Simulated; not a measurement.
Reactions of `[SiH3]B[SiH2]Cl`.

Gas-phase electronic energies from the program, PBE0-D4/def2-TZVP geometries. CBS: MP2 limit from def2 TZ/QZ plus the TZ coupled-cluster correction, frozen cores. This one scheme is used for every species. Double bonds are as drawn, so ΔE can hold a change between cis and trans. DFT in def2-TZVPP. For Br, Ge outer-core shells are correlated without core-valence functions, which leaves a few kJ/mol of doubt a bond. Scalar relativity is left out up to krypton. One conformer a species, not always the lowest.

```
                                                                           reaction  HF/CBS(def2) (eV)  CCSD/CBS(def2) (eV)  ωB97M-V (eV)  CCSD(T)/CBS(def2) (eV)
`[SiH3]B[SiH2]Cl` + `CO[SiH](Br)O[SiH3]` → `CB[SiH2]Cl` + `[SiH3]O[SiH](Br)O[SiH3]`              -2.40                -2.31         -2.30                   -2.29
                        `[SiH3]B[SiH2]Cl` + `FB1CC1` → `[SiH3]BB1CC1` + `F[SiH2]Cl`              -0.67                -0.77         -0.77                   -0.80
`[SiH3]B[SiH2]Cl` + `[SiH3]O[SiH](Cl)Cl` → `Cl[SiH2]O[SiH](Cl)Cl` + `[SiH3]B[SiH3]`              -0.07                -0.11         -0.12                   -0.12
                              `[SiH3]B[SiH2]Cl` + `OCO` → `OCOB[SiH3]` + `[SiH3]Cl`              -1.57                -1.49         -1.58                   -1.51
                `[SiH3]B[SiH2]Cl` + `C[SiH](F)P` → `F[SiH]([SiH3])P` + `CB[SiH2]Cl`              -0.06                -0.06         -0.07                   -0.07
                  `[SiH3]B[SiH2]Cl` + `FC/C=C/Br` → `FC/C=C/[SiH3]` + `Cl[SiH2]BBr`              -1.72                -1.68         -1.67                   -1.67
                      `[SiH3]B[SiH2]Cl` + `[SiH3]S` → `[SiH3]BS[SiH3]` + `[SiH3]Cl`              -1.09                -1.13         -1.17                   -1.17
      `[SiH3]B[SiH2]Cl` + `C[BH][GeH2][Cl]` → `[SiH3][BH][GeH2][Cl]` + `CB[SiH2]Cl`               0.04                 0.07          0.09                    0.08
                      `[SiH3]B[SiH2]Cl` + `CC1=NC1` → `[SiH3]C1=NC1` + `CB[SiH2]Cl`              -0.44                -0.44         -0.47                   -0.45
              `[SiH3]B[SiH2]Cl` + `CB(N)[SiH3]` → `[SiH3]B[SiH3]` + `CB(N)[SiH2]Cl`              -0.01                -0.01         -0.01                   -0.01
```

Largest T1 diagnostic: 0.016, for `[SiH3]BB1CC1`.

Wall times of runs on species here (5 to 13 atoms): PBE0-D4/def2-TZVPP single point (26 runs), 1 to 13 s each on 2 to 4 threads, plus one NVIDIA H100 GPU for 3 of the runs; wB97M-V/def2-TZVPP single point (26 runs), 3.4 to 38 s each on 2 to 4 threads, plus one NVIDIA H100 GPU for 3 of the runs; PBE0-D4/def2-TZVP relaxation (26 runs), 5.5 s to 8.1 min each on 2 to 4 threads, plus one NVIDIA H100 GPU for 3 of the runs; PBE0-D4/def2-TZVP vibrational analysis (19 runs), 13 s to 6.1 min each on 2 to 4 threads. They ran on various AMD EPYC, Arm Neoverse and Intel Xeon processors (where recorded). Some hosts and some GPUs were shared with other jobs. The program was a development build.
